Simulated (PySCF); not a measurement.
**Finite-field polarisability of As²⁺ (arsenic, charge +2)**

[Ar] 3d10 4s2 4p1, 2P determinant. Calculation: PySCF 2.14, in aug-cc-pwCVTZ-PP with ECP10MDF (8s7p6d4f1g, 96 functions); a scalar-relativistic core potential. Frozen: 3s2 3p6 3d10. Energy changes in a uniform field (μhartree):

```tsv
axis	F (au)	HF	MP2	CCSD	CCSD(T)
x	0.0043	-100.735	-98.568	-97.787	-97.734
x	0.0086	-402.971	-394.308	-391.180	-390.968
y	0.0043	-99.576	-97.743	-97.179	-97.163
y	0.0086	-398.428	-391.097	-388.839	-388.778
```

By symmetry the remaining axis equals x.

(1) Derive α along x at CCSD(T) from the two fields.

(2) And the mean polarisability at each level?

Answers

(1) With ΔE = −αF²/2 − γF⁴/24, α = −(16 ΔE(F) − ΔE(2F))/(6F²) = 10.57 bohr³.

(2) The components xx, yy, zz at CCSD(T) are 10.57, 10.51, 10.57, the third axis being equal by symmetry to one of the two computed. Means: HF 10.85, MP2 10.63, CCSD 10.55, CCSD(T) 10.55 bohr³.
